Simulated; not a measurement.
Isolated molecules relaxed with PBE0-D4/def2-TZVP; ΔE leaves out vibrations. CCSD(T)/CBS adds triple-zeta CCSD(T) − MP2 to the extrapolated MP2 energy (def2 sets, frozen cores). Functionals use def2-TZVPP. Each species was taken in one conformer, which may not be the lowest.

`FC(F)C(F)COC(F)(F)F` → `FCC(F)(F)OCC(F)(F)F`  (isomerisation)

`FC(F)C(F)COC(F)(F)F`:

Z-matrix (Å, degrees):
```
C
F 1 1.354
C 1 1.518 2 109.0
F 1 1.353 2 107.8 3 120.2
H 1 1.094 2 109.2 3 -122.2
F 3 1.376 1 107.7 2 -168.8
C 3 1.504 1 112.1 2 69.5
H 3 1.095 1 108.3 2 -52.1
O 7 1.425 3 106.9 1 -166.4
H 7 1.093 3 109.7 1 -47.0
H 7 1.092 3 109.9 1 73.6
C 9 1.339 7 115.7 3 -174.1
F 12 1.339 9 112.5 7 61.3
F 12 1.341 9 112.4 7 -59.0
F 12 1.320 9 108.2 7 -178.7
```

`FCC(F)(F)OCC(F)(F)F`:

```xyz
15

F     2.653   -1.382   -1.848
C     1.525   -0.624   -1.729
C     1.042   -0.650   -0.294
F     0.790   -1.919    0.106
F     2.000   -0.191    0.546
O    -0.075    0.113   -0.220
C    -0.673    0.209    1.055
C    -1.897    1.083    0.912
F    -2.782    0.567    0.059
F    -1.588    2.308    0.485
F    -2.490    1.198    2.105
H     0.740   -1.028   -2.371
H     1.746    0.410   -2.006
H    -0.991   -0.769    1.422
H     0.000    0.676    1.777
```

```csv
level,ΔE (kJ/mol)
revPBE-D4,-4.2
PBE0-D4,-3.3
r2SCAN,-5.3
CCSD(T)/def2-TZVPP,-3.2
```

(1) What does CCSD(T)/CBS give? (An estimate is asked.)

Largest T1 diagnostic among the species: 0.012.

Answers

(1) Computed: -4.8 kJ/mol. The listed levels differ from it by 0.6, 1.5, -0.5, 1.6 kJ/mol.

Leaving LDA and LC-ωPBE aside and taking each functional with its dispersion term where it has one, the values, not all of them listed here, spread over 2.6 kJ/mol, from r2SCAN-D4 to PBE-QIDH.

CCSD(T)/CBS has its own doubt, a few kJ/mol and more with outer-core shells, so smaller differences from it don't rank the levels.

Wall-clock times of runs on species here (15 atoms): r2SCAN-D4/def2-TZVPP single point (2 runs), 4.1 to 5 s each; PBE-D4/def2-TZVPP single point (2 runs), 4.3 to 5 s each; PBE0-D4/def2-TZVPP single point (2 runs), 4.4 to 6.5 s each; revPBE-D4/def2-TZVPP single point (2 runs), 5.5 s each; PBE0-D4/def2-TZVP relaxation (2 runs), 14 to 88 s each; PBE0-D4/def2-TZVP vibrational analysis (2 runs), 1.9 to 3.7 min each. They ran on one NVIDIA H100 GPU, with 4 threads of AMD EPYC 7R13. The hosts and some GPUs were shared with other jobs. The program was a development build.
